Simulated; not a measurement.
`C#[C][Al]([NH2])[F]` + PH₃ → `[NH2][Al]([F])[PH2]` + `C#C`  (ligand exchange at the Al–C bond)

Gas-phase electronic energies from the program, PBE0-D4/def2-TZVP geometries. CBS: MP2 limit from def2 TZ/QZ plus the TZ coupled-cluster correction, frozen cores. This one scheme is used for every species. DFT in def2-TZVPP. B3LYP here is the variant with VWN-RPA as its local correlation; programs differ in this. One conformer a species, not always the lowest.

```
        level  ΔE (kcal/mol)
     B3LYP-D4            4.4
   r2SCANh-D4            3.7
      ωB97M-V            4.2
HF/def2-QZVPP            7.1
```

**Question.** What does CCSD(T)/CBS give? (Estimate.)

**Answer.** The calculation gave: +3.7 kcal/mol. The listed levels differ from it by 0.7, 0.0, 0.5, 3.4 kcal/mol.

Largest T1 diagnostic among the species: 0.013.

Leaving LDA and LC-ωPBE aside and taking each functional with its dispersion term where it has one, the values, not all of them listed here, spread over 3.2 kcal/mol, from PBE-D4 to BHLYP-D4. LDA lies −0.9 kcal/mol from PBE without D4. From BLYP to BHLYP (50 % exact exchange), in def2-TZVPP and without D4, ΔE moves by +0.8 kcal/mol.

CCSD(T)/CBS has its own doubt, a few kJ/mol and more with outer-core shells, so smaller differences from it don't rank the levels.

Wall-clock times of runs on species here (4 to 8 atoms): PBE-D4/def2-TZVPP single point (4 runs), 0.4 to 2.5 s each; PBE0-D4/def2-TZVP vibrational analysis (4 runs), 6 s to 2.2 min each. They ran on 2 threads of Arm Neoverse V2 or Intel Xeon Platinum 8488C (where recorded). Some hosts were shared, and the program was a development build.
